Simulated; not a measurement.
The technetium ion Tc15+, 28 electrons, occupied as [Ne] 3s2 3p5 3d10 4f1 (not the ground configuration). Calculated with a radial shooting solver on a logarithmic mesh with Libxc functionals: scalar-relativistic Kohn-Sham, RPBE, spin-polarised, spherical densities, finite nucleus; open shells are filled with parallel spins first (spin-orbit coupling, left out, can overturn this in heavy ions); Fermi nuclear charge, rms radius 4.4112 fm.

X-ray form factor f0, the Fourier transform of the density (f0(0) = 28):

| sin(theta)/lambda (1/angstrom) | f0 (electrons) |
|---|---|
| 0.05 | 27.919 |
| 0.1 | 27.679 |
| 0.15 | 27.292 |
| 0.2 | 26.772 |
| 0.25 | 26.138 |
| 0.3 | 25.412 |
| 0.4 | 23.759 |
| 0.5 | 21.946 |
| 0.6 | 20.073 |
| 0.8 | 16.422 |
| 1 | 13.218 |
| 1.25 | 10.146 |
| 1.5 | 8.096 |
| 2 | 5.974 |

Cost: the run behind this took 0.16 s of wall time on one thread (processor not recorded).
